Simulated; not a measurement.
Hs I, 108 electrons, occupied as [Rn] 5f14 6d6 7s2 (the NIST ground configuration).

Method: scalar-relativistic Kohn-Sham, PBEsol, spin-polarised, spherical densities, finite nucleus; open shells are filled with parallel spins first (spin-orbit coupling, left out, can overturn this in heavy ions); Fermi nuclear charge, rms radius 5.97 fm (estimated from 0.836 A^(1/3) + 0.57 fm); hard spherical wall at 3 bohr; computed with a radial shooting solver on a logarithmic mesh with Libxc functionals.

Energy parts (hartree):
| part | energy |
|---|---|
| total | -42512.8700 |
| kinetic | 54607.6468 |
| electron-nucleus | -111910.6901 |
| Hartree | 15418.6450 |
| exchange-correlation | -628.4717 |

Orbitals (lengths in bohr, moments of r in powers of bohr):
| orbital | occ. | eigenvalue (hartree) | <r^2> |
|---|---|---|---|
| 1s up | 1 | -6396.149 | 0.0001599 |
| 1s down | 1 | -6396.149 | 0.0001599 |
| 2s up | 1 | -1278.279 | 0.002336 |
| 2s down | 1 | -1278.274 | 0.002336 |
| 2p up | 3 | -984.9604 | 0.002341 |
| 2p down | 3 | -984.9557 | 0.002341 |
| 3s up | 1 | -338.2643 | 0.01512 |
| 3s down | 1 | -338.2623 | 0.01512 |
| 3p up | 3 | -259.5461 | 0.01764 |
| 3p down | 3 | -259.5440 | 0.01764 |
| 3d up | 5 | -207.8819 | 0.01498 |
| 3d down | 5 | -207.8783 | 0.01498 |
| 4s up | 1 | -93.79430 | 0.06775 |
| 4s down | 1 | -93.79012 | 0.06775 |
| 4p up | 3 | -68.27752 | 0.08402 |
| 4p down | 3 | -68.27367 | 0.08402 |
| 4d up | 5 | -48.60300 | 0.09060 |
| 4d down | 5 | -48.59846 | 0.09060 |
| 4f up | 7 | -29.76957 | 0.08291 |
| 4f down | 7 | -29.76524 | 0.08291 |
| 5s up | 1 | -22.65538 | 0.2657 |
| 5s down | 1 | -22.64550 | 0.2657 |
| 5p up | 3 | -14.25831 | 0.3523 |
| 5p down | 3 | -14.24960 | 0.3523 |
| 5d up | 5 | -7.23881 | 0.4611 |
| 5d down | 5 | -7.23005 | 0.4605 |
| 5f up | 7 | -0.82640 | 0.7799 |
| 5f down | 7 | -0.80588 | 0.7675 |
| 6s up | 1 | -3.13477 | 1.200 |
| 6s down | 1 | -3.09341 | 1.187 |
| 6p up | 3 | -1.09268 | 1.904 |
| 6p down | 3 | -1.01844 | 1.882 |
| 6d up | 5 | 0.50288 | 2.943 |
| 6d down | 1 | 0.59801 | 2.936 |
| 6f up | 0 | 1.92620 | 3.846 |
| 6f down | 0 | 2.01696 | 3.866 |
| 7s up | 1 | 0.69476 | 3.786 |
| 7s down | 1 | 0.78184 | 3.801 |
| 7p up | 0 | 1.64519 | 3.952 |
| 7p down | 0 | 1.71806 | 3.974 |
| 7d up | 0 | 3.02129 | 3.737 |
| 7d down | 0 | 3.08845 | 3.742 |

The highest occupied level is 7s down at 21.275 eV. The spin density at the nucleus is -84.7 e/bohr^3 (1s -1.0, 2s -9.1, 3s 3.1, 4s 5.0, 5s 0.8, 6s -139.3, 7s 55.8). Summed over all electrons, <r^2> = 60.08 bohr^2, which gives a Langevin (diamagnetic) susceptibility term of -47.6 x 10^-6 cm^3/mol. Spin moment in Bohr magnetons: 4. The electron density at the nucleus is 2.817e+07 e/bohr^3 (large components only). The density falls to 0.001 e/bohr^3 at r = 2.90 bohr.

The run behind this needed 0.43 s (wall time) on one thread of Arm Neoverse N1. The host was shared with other jobs.
